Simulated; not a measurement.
All-electron atom: the californium ion Cf11+ in [Hg] 5f5 6p2. Calculated with a radial shooting solver on a logarithmic mesh with Libxc functionals: scalar-relativistic Kohn-Sham, SCAN, spin-polarised, spherical densities, finite nucleus; open shells are filled with parallel spins first (spin-orbit coupling, left out, can overturn this in heavy ions); meta-GGA in the generalised Kohn-Sham scheme; Fermi nuclear charge, rms radius 5.84 fm (estimated from 0.836 A^(1/3) + 0.57 fm).

Normalised radial functions P(r) = r R(r), r in bohr:

| r | 5d down | 6s down | 5f up |
|---|---|---|---|
| 0.0006843 | 0.0000 | 0.0757 | 0.0000 |
| 0.0009054 | 0.0000 | 0.0897 | 0.0000 |
| 0.001208 | 0.0001 | 0.1057 | 0.0000 |
| 0.001611 | 0.0001 | 0.1227 | 0.0000 |
| 0.002148 | 0.0003 | 0.1395 | 0.0000 |
| 0.002842 | 0.0006 | 0.1538 | 0.0000 |
| 0.003791 | 0.0013 | 0.1634 | 0.0000 |
| 0.005056 | 0.0027 | 0.1629 | 0.0000 |
| 0.00669 | 0.0056 | 0.1471 | 0.0001 |
| 0.008923 | 0.0116 | 0.1082 | 0.0002 |
| 0.0119 | 0.0236 | 0.0417 | 0.0004 |
| 0.01587 | 0.0468 | -0.0512 | 0.0012 |
| 0.021 | 0.0879 | -0.1516 | 0.0032 |
| 0.02801 | 0.1595 | -0.2300 | 0.0084 |
| 0.03736 | 0.2687 | -0.2287 | 0.0211 |
| 0.04943 | 0.4036 | -0.1068 | 0.0485 |
| 0.06593 | 0.5282 | 0.1238 | 0.1060 |
| 0.08794 | 0.5391 | 0.3207 | 0.2096 |
| 0.1173 | 0.3149 | 0.2684 | 0.3643 |
| 0.1552 | -0.1509 | -0.0845 | 0.5310 |
| 0.207 | -0.6545 | -0.4438 | 0.6215 |
| 0.2761 | -0.7374 | -0.3032 | 0.4922 |
| 0.3653 | -0.1618 | 0.3068 | 0.0865 |
| 0.4872 | 0.7792 | 0.6726 | -0.5114 |
| 0.6498 | 1.3441 | 0.1465 | -1.0083 |
| 0.8667 | 1.1687 | -0.7704 | -1.1377 |
| 1.147 | 0.6329 | -1.1516 | -0.9049 |
| 1.529 | 0.2044 | -0.7867 | -0.4980 |
| 2.04 | 0.0359 | -0.2770 | -0.1737 |
| 2.699 | 0.0030 | -0.0488 | -0.0347 |
| 3.6 | 0.0001 | -0.0032 | -0.0030 |

5d down: eigenvalue -305.40 eV, 2 radial nodes at r = 0.143, 0.384 bohr, <r> = 0.751 bohr, 90 % of the charge inside 1.08 bohr. 6s down: eigenvalue -214.77 eV, 5 radial nodes at r = 0.0137, 0.0570, 0.147, 0.321, 0.680 bohr, <r> = 1.18 bohr, 90 % of the charge inside 1.64 bohr. 5f up: eigenvalue -177.07 eV, 1 radial node at r = 0.382 bohr, <r> = 0.941 bohr, 90 % of the charge inside 1.40 bohr.

Empty levels of this run are not shown, since the potential may be unsettled where no density lies.

Timing: the calculation behind this took 0.3 s of wall time on one thread (processor not recorded).
